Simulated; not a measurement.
Species: Cn I. Configuration: [Rn] 5f14 6d9 7s2 7p1 (a chosen configuration; the ground configuration is not known). All-electron calculation, non-relativistic Kohn-Sham, BLYP, spin-unpolarised, spherical densities, point nucleus; relativity is left out, which matters for an element this heavy. Program: a radial shooting solver on a logarithmic mesh with Libxc functionals.

Normalised radial functions P(r) = r R(r), r in bohr:

r               6p       7s       7p
0.0004473   0.0003   0.0074   0.0001
0.000621    0.0006   0.0100   0.0002
0.000862    0.0012   0.0135   0.0003
0.001197    0.0023   0.0180   0.0006
0.001661    0.0042   0.0237   0.0010
0.002325    0.0080   0.0306   0.0020
0.003227    0.0146   0.0380   0.0036
0.00448     0.0262   0.0448   0.0064
0.006219    0.0456   0.0488   0.0112
0.008633    0.0762   0.0460   0.0188
0.01198     0.1201   0.0318   0.0295
0.01664     0.1729   0.0026   0.0426
0.02309     0.2163  -0.0382   0.0532
0.03206     0.2099  -0.0731   0.0516
0.04486     0.0988  -0.0681   0.0242
0.06227    -0.1147   0.0001  -0.0283
0.08645    -0.2957   0.0907  -0.0728
0.12       -0.1974   0.0884  -0.0482
0.1666      0.2070  -0.0548   0.0515
0.2313      0.4103  -0.1457   0.1002
0.321      -0.0550   0.0228  -0.0166
0.4457     -0.5880   0.2043  -0.1435
0.6186     -0.1988   0.0138  -0.0333
0.8657      0.7531  -0.2944   0.1939
1.202       1.0757  -0.1746   0.1834
1.668       0.6866   0.2852  -0.0977
2.316       0.2394   0.6170  -0.4039
3.215       0.0445   0.6013  -0.5372
4.463       0.0038   0.3664  -0.4685
6.195       0.0001   0.1410  -0.2895
8.6         0.0000   0.0312  -0.1223
11.94       0.0000   0.0034  -0.0327

6p: eigenvalue -57.072 eV, 4 radial nodes at r = 0.0529, 0.143, 0.313, 0.664 bohr, <r> = 1.26 bohr, 90 % of the charge inside 1.79 bohr. 7s: eigenvalue -6.589 eV, 6 radial nodes at r = 0.0170, 0.0623, 0.150, 0.312, 0.627, 1.38 bohr, <r> = 3.16 bohr, 90 % of the charge inside 4.65 bohr. 7p: eigenvalue -2.458 eV, 5 radial nodes at r = 0.0529, 0.143, 0.311, 0.648, 1.52 bohr, <r> = 4.20 bohr, 90 % of the charge inside 6.42 bohr.

Timing: the run behind this took 0.14 s of wall time on one thread (processor not recorded).
